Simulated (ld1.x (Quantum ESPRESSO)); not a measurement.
## Transferability test, RRKJ potential for Am

* Element: americium (Am)
* Generator: ld1.x (Quantum ESPRESSO) 7.5
* Type: norm-conserving RRKJ (Kleinman–Bylander form)
* Functional: LDA (PZ)
* Relativity: scalar-relativistic
* Frozen core: [Xe] 4f14 5d10
* Valence charge: 17
* Reference configuration: 5f6 6s2 6p6 6d0 7s0 7p0 (charge +3)
* Partial waves: 6p (bound): rc 2.30 bohr; 6d (bound, empty): rc 2.50 bohr; 5f (bound): rc 1.50 bohr; 6s (bound): rc 2.25 bohr
* Local potential: the s channel
* Core correction: a·sin(br)/r model core inside 0.90 bohr
* rho0: 0.01

Energies are relative to the spin-unpolarised reference configuration 5f6 6s2 6p6 6d0 7s0 7p0; without spin polarisation the order of configurations can differ from experiment. Spin-polarised rows fill each open shell by Hund’s rule, majority spin first. Not all tests gave a result: 3 of 9 tests not solved or not reliable. Left out of the table: 5f7 6s2 6p6 6d0 7s2 7p0 (pseudo-atom not self-consistent, printed error -2203 eV); 5f6 6s2 6p6 6d1 7s2 7p0 (solver errors, printed error -2251 eV); 5f7 6s2 6p6 6d0 7s2 7p0 (spin-polarised) (solver errors, printed error -2211 eV).

Task: Give the all-electron excitation energy and the error of the potential for: 5f7 6s2 6p6 6d0 7s1 7p0; 5f7 6s2 6p6 6d0 7s0 7p0; 5f6 6s2 6p6 6d0 7s2 7p0; 5f7 6s2 6p6 6d0.5 7s1.5 7p0; 5f6 6s2 6p6 6d1 7s1 7p0; 5f6 6s2 6p6 6d0 7s0 7p0 (spin-polarised).

Result:

```csv
valence configuration,charge,ΔE all-electron (eV),error AE − PS (meV)
5f7 6s2 6p6 6d0 7s1 7p0,+1,-35.074,+1980
5f7 6s2 6p6 6d0 7s0 7p0,+2,-22.935,+41
5f6 6s2 6p6 6d0 7s2 7p0,+1,-33.624,+5054
5f7 6s2 6p6 6d0.5 7s1.5 7p0,0,-40.353,+2259
5f6 6s2 6p6 6d1 7s1 7p0,+1,-31.837,+2486
5f6 6s2 6p6 6d0 7s0 7p0 (spin-polarised),+3,-4.675,+506
```

Levels in the configuration 5f7 6s2 6p6 6d0 7s0 7p0:

```
level  all-electron (eV)  pseudo (eV)
   5f            -16.294      -16.444
   6s            -64.828      -64.810
   6p            -36.730      -36.803
```

These tests converged, but a pseudo level misses the all-electron one widely, so the file describes the atom poorly there or has found another state: 5f7 6s2 6p6 6d0 7s0 7p0: empty 7s by 2.6 eV; 5f6 6s2 6p6 6d0 7s2 7p0: 5f by 2.5 eV; 5f7 6s2 6p6 6d0.5 7s1.5 7p0: 5f by 1.0 eV.

The calculation behind this needed 5.6 s (wall time) on one thread (processor not recorded).
